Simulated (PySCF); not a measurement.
Telling isomers of C6H15OPSi apart by NMR

PySCF calculation with geometry from GFN2-xTB and shielding tensors at PBE0/pcSseg-1 (GIAO); equivalent nuclei averaged, isolated molecule, one computed conformer, relativity neglected.

References, each an isolated molecule treated in the same way: TMS for 1H (σref 31.72), 13C (σref 186.93). Splittings of carbon signals by F and P are missing where no couplings were computed. Where no couplings were computed, multiplicities follow the n + 1 count of equivalent neighbours, and m marks all less simple cases (inequivalent or close neighbours, rings, F or P nearby). Shifts are as computed. Against solution values, carbons near 30 ppm lie about +3 ppm off and those near 130 ppm about +5 ppm. Of 1211 compounds with measured shifts, 218 miss one by over three times the rms of a fit or turn the order of signals round; such compounds aren't used in these exercises.

(1) Tabulate the signals of `CCP1(=O)CC[SiH2]CC1`, `C[C@@H]1CCC[P@H](=O)[C@@H]1[SiH3]`, `C[SiH](C)P1CCOCC1`, `C[Si@H]1CC[P@@](C)(=O)CC1` and their relative energies.

(2) What is the quickest way to tell CCP1(=O)CC[SiH2]CC1 from C[C@@H]1CCC[P@H](=O)[C@@H]1[SiH3]?

(3) What is the quickest way to tell C[C@@H]1CCC[P@H](=O)[C@@H]1[SiH3] from C[Si@H]1CC[P@@](C)(=O)CC1?

(4) What is the quickest way to tell C[C@@H]1CCC[P@H](=O)[C@@H]1[SiH3] from C[SiH](C)P1CCOCC1?

Answers

(1) 
```tsv
SMILES	carbon types	δC	δH	E rel. (kcal/mol)
CCP1(=O)CC[SiH2]CC1	5×CH2 1×CH3	31.1, 27.0, 8.8, 4.0	4.11 (m, 1H), 3.99 (m, 1H), 1.90 (m, 2H), 1.84 (m, 2H), 1.74 (m, 2H), 1.51 (m, 2H), 1.05 (m, 2H), 0.89 (m, 3H)	11.0
C[C@@H]1CCC[P@H](=O)[C@@H]1[SiH3]	2×CH 3×CH2 1×CH3	40.7, 34.2, 32.9, 31.0, 20.8, 16.3	7.28 (m, 1H), 4.03 (m, 3H), 2.45 (m, 1H), 2.23 (m, 1H), 2.14 (m, 1H), 1.81 (m, 1H), 1.77 (m, 1H), 1.51 (d, 3H), 1.47 (m, 1H), 1.17 (m, 1H), 0.72 (m, 1H)	26.3
C[SiH](C)P1CCOCC1	4×CH2 2×CH3	72.2, 23.5, -4.6	4.54 (m, 1H), 4.00 (m, 4H), 1.53 (m, 4H), 0.15 (m, 6H)	26.9
C[Si@H]1CC[P@@](C)(=O)CC1	4×CH2 2×CH3	30.6, 20.1, 7.4, -4.5	4.21 (m, 1H), 2.01 (m, 2H), 1.66 (m, 2H), 1.28 (m, 2H), 1.17 (m, 3H), 0.97 (m, 2H), 0.04 (d, 3H)	0.0
```

Energies are electronic energies at PBE0/pcSseg-1 on these geometries, without zero-point or thermal terms, each for the one conformer computed, which needn't be the lowest.

(2) Count the carbon signals: 4 against 6. The first has an sp3 CH2 bonded to Si at 4.0 ppm, the second an sp3 CH in a ring at 32.9 ppm. Their most deshielded carbons lie at 31.1 and 40.7 ppm. In the proton spectra the most deshielded non-exchanging signals are 4.11 (m, 1H) and 7.28 (m, 1H).

(3) Count the carbon signals: 6 against 4. The first has an sp3 CH in a ring at 32.9 ppm, the second a methyl carbon bonded to Si (CH3) at -4.5 ppm. Their most deshielded carbons lie at 40.7 and 30.6 ppm. In the proton spectra the most deshielded non-exchanging signals are 7.28 (m, 1H) and 4.21 (m, 1H).

(4) Count the carbon signals: 6 against 3. The first has an sp3 CH in a ring at 32.9 ppm, the second an sp3 CH2 bonded to O at 72.2 ppm. Their most deshielded carbons lie at 40.7 and 72.2 ppm. In the proton spectra the most deshielded non-exchanging signals are 7.28 (m, 1H) and 4.54 (m, 1H).

Cost: 4 timed runs behind this (PBE0/pcSseg-1 NMR shielding; inputs of 24 atoms) took 59 s to 3.3 min of wall time each, on one thread of Arm Neoverse V1 or Arm Neoverse V2 (where recorded). Some hosts were shared, so the times are rough.
